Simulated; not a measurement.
Reactions of CH5BS2, SMILES `CB(S)S`.

Computed with an electronic-structure code on PBE0-D4/def2-TZVP structures; ΔE is electronic, products minus reactants. CCSD(T)/CBS is the MP2 limit (def2-TZVPP, def2-QZVPP) plus CCSD(T) − MP2 in def2-TZVPP, frozen cores. Small cases extrapolate CCSD(T) itself. Open shells (•) are unrestricted, without spin–orbit coupling. One conformer a species, not always the lowest. Close contacts that the SMILES don't draw, and that count in the energies: Cl···B 2.39 Å in `CBC(F)Cl`.

Task: Order these by ΔE at CCSD(T)/CBS, lowest first. (An estimate is asked.)
A. `CB(S)S` + `COC(=O)C1CC1` → `COB(S)S` + `CC(=O)C1CC1`
B. `CB(S)S` → `C[B]S`• + `[SH]`•
C. `CB(S)S` + NH₃ → `CB(N)S` + H₂S
D. `CB(S)S` + H₂O → `OB(S)S` + CH₄
E. `CB(S)S` + `OBC(F)Cl` → `OB(S)S` + `CBC(F)Cl`
F. `CB(S)S` + `O[SiH3]` → `CB(S)O[SiH3]` + H₂S

Result: D (-24.8 kcal/mol), A (-13.8 kcal/mol), F (-11.4 kcal/mol), C (-7.8 kcal/mol), E (+8.1 kcal/mol), B (+108.1 kcal/mol).

Largest T1 diagnostic: 0.015, for `C[B]S`•.

Extrapolated directly: `CB(S)S` + H₂O → `OB(S)S` + CH₄.

Wall times of runs on species here: PBE0-D4/def2-TZVP vibrational analysis (12 runs), 0.8 s to 4.7 min each. They ran on 2 to 4 threads of various AMD EPYC, Arm Neoverse and Intel Xeon processors (where recorded), plus one NVIDIA H100 GPU for one of the runs. Some shared hosts and GPUs; development build.
